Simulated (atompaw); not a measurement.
# PBE PAW (atompaw) dataset for Cm (Z = 96), scalar-relativistic all-electron reference.

atompaw 4.2.0.5 input, output lines left out:

```
Cm 96
GGA-PBE scalarrelativistic loggrid 2001 logderivrange -6 5 276
7 7 6 5 0 0
7 1 0
6 2 1
5 3 7
0 0 0
c
c
c
c
c
v
v
c
c
c
c
v
v
c
c
c
v
c
v
3
2.90 2.20 2.15 2.65
n
n
y
0.65
n
y
4.65
n
custom polynom2 7 10 vanderbiltortho sinc
bessel
1.65
2.70
2.35
2.55
2.90
2.90
2.90
2.90
```

All-electron outer shells of the reference configuration (PBE, scalar-relativistic, ld1.x):

```
shell  level (eV)  outermost node (bohr)  outermost maximum (bohr)
   5p     -247.49                   0.38                      0.65
   5d     -121.04                   0.40                      0.73
   6s      -56.05                   0.72                      1.23
   6p      -25.95                   0.82                      1.49
   5f       -6.80                   0.40                      0.91
   7s       -4.53                   1.60                      3.23
   6d       -2.01                   0.98                      2.25
   7p       -1.11                   2.06                      4.82
```

Problem. Estimate the cutoffs (Ry, on a coarse ladder) from which the occupation-weighted sum of valence levels, in a spherical-Bessel basis at the reference potential, stays within 10 and 1 mRy of its value at 400 Ry.

Solution. 30 Ry and 55 Ry.

Problem. Does the potential have ghost states?

Solution. No extra level below or beside the all-electron valence levels (s, p, d, f tested).

Problem. Is the overlap operator S = 1 + Σ q|β⟩⟨β| positive definite (Bessel basis up to 400 Ry)?

Solution. Yes: its lowest eigenvalue is 0.27 (p channel).

The atompaw run behind this needed 14 s of wall time on one thread (processor not recorded).
